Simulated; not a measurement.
Program: an electronic-structure code.

Input file:

```yaml
crystal:
  lattice:
    - [8.1, 0.0, 0.0]
    - [0.0, 5.727565, 0.0]
    - [0.0, 0.0, 16.295674]
  atoms:
    - { symbol: Al, position: [0.25, 0.25, 0.061366] }
    - { symbol: Al, position: [0.75, 0.25, 0.061366] }
    - { symbol: Al, position: [0.25, 0.75, 0.061366] }
    - { symbol: Al, position: [0.75, 0.75, 0.061366] }
    - { symbol: Al, position: [0.0, 0.0, 0.1492354] }
    - { symbol: Al, position: [0.5, 0.0, 0.1492354] }
    - { symbol: Al, position: [0.0, 0.5, 0.1492354] }
    - { symbol: Al, position: [0.5, 0.5, 0.1492354] }
    - { symbol: Al, position: [0.25, 0.25, 0.2371048] }
    - { symbol: Al, position: [0.75, 0.25, 0.2371048] }
    - { symbol: Al, position: [0.25, 0.75, 0.2371048] }
    - { symbol: Al, position: [0.75, 0.75, 0.2371048] }
    - { symbol: Al, position: [0.0, 0.0, 0.3249742] }
    - { symbol: Al, position: [0.5, 0.0, 0.3249742] }
    - { symbol: Al, position: [0.0, 0.5, 0.3249742] }
    - { symbol: Al, position: [0.5, 0.5, 0.3249742] }
    - { symbol: H, position: [0.7519459, 0.2583822, 0.3317245] }
basis:
  ecutwfc: 420.0
kpoints:
  mp_grid: { grid: [2, 3, 1] }
hamiltonian:
  xc: pbe
  dispersion: d3bj
  pseudopotentials: { kind: paw, paw: { folder: soft_1 } }
scf:
  occupations: { method: fermi_dirac, width: 0.1 }
  lower_state_search: "off"
  max_iter: 55
neb:
  images: 3
  f_tol: 0.05
  max_iterations: 8
  order_check: false
  constraints: [{ sites: [0, 1, 2, 3] }]
  final_atoms:
    - { symbol: Al, position: [0.25, 0.2499999968, 0.0613659797] }
    - { symbol: Al, position: [0.75, 0.2499999968, 0.0613659797] }
    - { symbol: Al, position: [0.25, 0.7499999905, 0.0613659797] }
    - { symbol: Al, position: [0.75, 0.7499999905, 0.0613659797] }
    - { symbol: Al, position: [0.0, 0.0, 0.149235388] }
    - { symbol: Al, position: [0.5, 0.0, 0.149235388] }
    - { symbol: Al, position: [0.0, 0.4999999937, 0.149235388] }
    - { symbol: Al, position: [0.5, 0.4999999937, 0.149235388] }
    - { symbol: Al, position: [0.25, 0.2499999968, 0.2371047963] }
    - { symbol: Al, position: [0.75, 0.2499999968, 0.2371047963] }
    - { symbol: Al, position: [0.25, 0.7499999905, 0.2371047963] }
    - { symbol: Al, position: [0.75, 0.7499999905, 0.2371047963] }
    - { symbol: Al, position: [0.0, 0.0, 0.3249742045] }
    - { symbol: Al, position: [0.5, 0.0, 0.3249742045] }
    - { symbol: Al, position: [0.0, 0.4999999937, 0.3249742045] }
    - { symbol: Al, position: [0.5, 0.4999999937, 0.3249742045] }
    - { symbol: H, position: [0.7519459227, 0.758382141, 0.3317244623] }
  spring: -5.0
```

Command:

```bash
$ dft run input.yaml --threads 1 --pin off --max-ram 3072MiB --backend cpu --events-out ev --progress --plain --runs-dir out
```

What does the program answer?

The input was rejected before any iteration.

```
Error: invalid value for `neb.spring`: must be finite and > 0; got -5 eV/Å²
```

Time and hardware: the PBE-D3(BJ) path search behind this (17 atoms in its input) lasted 0.02 s of wall time on one thread of Intel Xeon Platinum 8488C (Sapphire Rapids). The host was shared, so the time is rough. The program was a development build.
